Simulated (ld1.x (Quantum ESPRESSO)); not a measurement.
# Logarithmic derivatives: calcium (Ca), TM

Ca, norm-conserving Troullier–Martins (Kleinman–Bylander form), made with ld1.x (Quantum ESPRESSO) 7.5 (LDA (PZ), fully relativistic). Core [Ne] 3s2, reference 3p6 3d1 4s1 4p0. Waves: 3p (bound): rc 1.55 bohr; 3d (bound): rc 2.10 bohr; 4f channel at 0.15 Ry: rc 2.95 bohr; 4s (bound): rc 3.80 bohr. Local part: the s channel. Core correction: a·sin(br)/r model core, default radius (core density twice the valence density).

Open shells are filled in proportion to 2j + 1 (rel_dist='average').

The phase is arctan(r·u′/u) with u = r·R(r), unwrapped; energies in Ry, scanned from -4 to 5 Ry. A pole is an energy at which the radial function vanishes at the test radius. The pseudo phase is shifted by a multiple of π to meet the all-electron one at the reference energy, and phase errors are pseudo minus all-electron; the curves can meet again beyond the range given. Levels narrower than the energy grid can be missing from the lists of poles. n/a: not evaluated, since a narrow level or a reset projector energy made the automatic matching unsafe.

```json
{"channel": "s", "radius (bohr)": "4.10", "reference energy (Ry)": "-0.25", "poles, all-electron": "0.39, 3.58", "poles, pseudo": "0.36, 2.43", "unbroken range about the reference energy with phases within 0.05 rad": "n/a", "phase error 1 Ry above the reference energy (rad)": "n/a"}
{"channel": "p1/2", "radius (bohr)": "4.10", "reference energy (Ry)": "-1.91", "poles, all-electron": "0.87, 4.12", "poles, pseudo": "1.37", "unbroken range about the reference energy with phases within 0.05 rad": "n/a", "phase error 1 Ry above the reference energy (rad)": "n/a"}
{"channel": "p3/2", "radius (bohr)": "4.10", "reference energy (Ry)": "-1.88", "poles, all-electron": "-1.88, 0.89, 4.14", "poles, pseudo": "-1.88, 1.38", "unbroken range about the reference energy with phases within 0.05 rad": "below -0.4", "phase error 1 Ry above the reference energy (rad)": "+0.007"}
{"channel": "d3/2", "radius (bohr)": "4.10", "reference energy (Ry)": "-0.06", "poles, all-electron": "0.08, 1.82, 4.95", "poles, pseudo": "0.08, 2.36", "unbroken range about the reference energy with phases within 0.05 rad": "below 0.4", "phase error 1 Ry above the reference energy (rad)": "+0.589"}
{"channel": "d5/2", "radius (bohr)": "4.10", "reference energy (Ry)": "-0.06", "poles, all-electron": "0.08, 1.82, 4.95", "poles, pseudo": "0.08, 2.37", "unbroken range about the reference energy with phases within 0.05 rad": "below 0.4", "phase error 1 Ry above the reference energy (rad)": "+0.591"}
{"channel": "f5/2", "radius (bohr)": "4.10", "reference energy (Ry)": "0.15", "poles, all-electron": "1.91, 4.69", "poles, pseudo": "1.87", "unbroken range about the reference energy with phases within 0.05 rad": "below 2.7", "phase error 1 Ry above the reference energy (rad)": "-0.012"}
{"channel": "f7/2", "radius (bohr)": "4.10", "reference energy (Ry)": "0.15", "poles, all-electron": "1.91, 4.69", "poles, pseudo": "1.87", "unbroken range about the reference energy with phases within 0.05 rad": "below 2.7", "phase error 1 Ry above the reference energy (rad)": "-0.012"}
```

Phases in the d5/2 channel:

```tsv
E (Ry)	all-electron	pseudo
-4.00	1.449	1.449
-3.52	1.441	1.441
-3.04	1.431	1.431
-2.56	1.418	1.418
-2.08	1.402	1.402
-1.60	1.378	1.378
-1.12	1.340	1.340
-0.64	1.260	1.262
-0.16	0.676	0.682
0.32	-1.881	-1.847
0.80	-3.405	-2.739
1.28	-4.523	-4.348
1.76	-4.699	-4.601
2.24	-4.803	-4.695
2.72	-4.965	-4.756
3.20	-6.158	-4.818
3.68	-7.598	-4.913
4.16	-7.758	-5.193
4.64	-7.824	-6.991
```

Time and hardware: the run behind this took 3.3 s on one thread (processor not recorded).
